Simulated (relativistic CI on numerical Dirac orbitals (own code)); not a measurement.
Th LV: q coefficients and field-shift factors

Computed by Dirac-Coulomb-Breit CI, separate exchange-only KLI orbitals for each configuration, derivatives by finite differences, unscaled Slater integrals, QED left out (own radial code, finite nucleus).

Configuration list (outside the closed core [Ar] 3d10): 4s2 4p6, 4s2 4p5 4d, 4s2 4p5 4f, 4s 4p6 4d, 4s 4p6 4f, 4p6 4d2, 4p5 4d3, 4p5 4d2 4f. Double excitations out of closed p, d and f shells are left out; levels of such configurations are missing from the list, as are those of other unlisted configurations, and high levels can miss mixing partners.

With x = (α/α₀)² − 1 an excitation energy changes as ω = ω₀ + qx; K = 2q/ω₀ is the relative enhancement. Terms are leading LS components, so labels can repeat. The field-shift factor is F = δν/δ⟨r²⟩ for the transition from the lowest level.

Lowest level 4s2 4p6 1S_0.

```csv
Level,ω₀ (cm⁻¹),q (cm⁻¹),K,F (GHz/fm²)
4s2 4p5 4d 3P°_0,1668326,110700,0.133,41.5
4s2 4p5 4d 3P°_1,1728519,125300,0.145,43.1
4s2 4p5 4d 3F°_3,1750062,112100,0.128,38.6
4s2 4p5 4d 3D°_2,1766447,113200,0.128,41.6
4s2 4p5 4d 3F°_4,2150758,567200,0.527,65.5
4s2 4p5 4d 1D°_2,2178633,568600,0.522,70.6
4s2 4p5 4d 3D°_3,2236419,567500,0.507,72.3
4s2 4p5 4d 1P°_1,2424844,596900,0.492,55.7
4s2 4p5 4d 3F°_2,3878686,3.038e+06,1.57,-1180
4s2 4p5 4d 1P°_1,4093736,3.018e+06,1.47,-1150
4s2 4p5 4f 3D_1,4193115,639200,0.305,-110
4s2 4p5 4f 3D_2,4256265,632100,0.297,-6.07
4s2 4p5 4f 3G_4,4268497,579200,0.271,143
4s2 4p5 4f 3F_3,4303608,585400,0.272,133
4s2 4p5 4d 3P°_2,4327630,3.497e+06,1.62,-1140
4s2 4p5 4d 3F°_3,4355156,3.498e+06,1.61,-1150
4s2 4p5 4f 3G_5,4371795,699800,0.32,152
4s2 4p5 4f 1F_3,4401261,720900,0.328,85.5
4s2 4p5 4f 3F_4,4445665,703000,0.316,154
4s2 4p5 4f 1D_2,4457545,704100,0.316,113
4s 4p6 4d 3D_1,5248435,3.29e+06,1.25,-11000
4s 4p6 4d 3D_2,5276469,3.322e+06,1.26,-11100
4s 4p6 4d 3D_3,5661717,3.781e+06,1.34,-11000
```

At this charge energies of transitions that change n are usually good to better than 1 %, and those within a shell (Δn = 0) to a few per cent.
